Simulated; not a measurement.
InEt2Br (C4H10BrIn). The state is a singlet with charge 0. Geometry PBE0-D4/def2-SVP, basis def2-TZVP.

```xyz
16

In   -0.019    0.014   -0.039
C    -1.042    0.865    1.672
C    -1.896    2.082    1.347
H    -0.280    1.087    2.437
H    -1.655    0.043    2.080
H    -2.456    2.426    2.234
H    -1.287    2.932    0.999
H    -2.627    1.871    0.552
C     1.695   -1.230   -0.500
C     1.614   -1.928   -1.850
H     1.818   -1.946    0.329
H     2.564   -0.552   -0.451
H     2.543   -2.480   -2.071
H     0.787   -2.654   -1.889
H     1.446   -1.214   -2.671
Br   -1.205    0.685   -2.180
```

| run | HOMO (eV) | LUMO (eV) |
| --- | --- | --- |
| A | -6.67 | -1.64 |
| B | -6.17 | -1.76 |
| C | -9.64 | 0.61 |
| D | -5.94 | -1.99 |
| E | -7.05 | -1.28 |

In the def2 sets In takes a core potential; there is no spin–orbit coupling. LC-ωPBE has ω = 0.4 bohr⁻¹. HSE06 is defined as in plane-wave codes, on full-range PBE exchange.

Task: The runs used HSE06, LC-ωPBE, PBE, PBE0, r2SCAN. Estimate which is which.

Result: A HSE06 (range-separated); B r2SCAN (0 % exact exchange); C LC-ωPBE (range-separated); D PBE (0 % exact exchange); E PBE0 (25 % exact exchange). Exact exchange lowers occupied and raises empty levels; among semilocal functionals meta-GGAs tend to open the gap a little, and such runs are hard to tell apart. The gap grows from 3.95 eV (PBE) to 10.25 eV (LC-ωPBE).

Time and hardware: 5 timed runs behind this (inputs of 16 atoms) needed 1.7 to 2.2 s of wall time each (median 1.8 s), on one NVIDIA H100 GPU, with 2 threads of AMD EPYC 7R13. For example: PBE0-D4/def2-TZVP single point, 1.7 s; LC-wPBE/def2-TZVP single point, 1.8 s. This isn't a like-for-like benchmark. The hosts and some GPUs were shared, and the program was a development build.
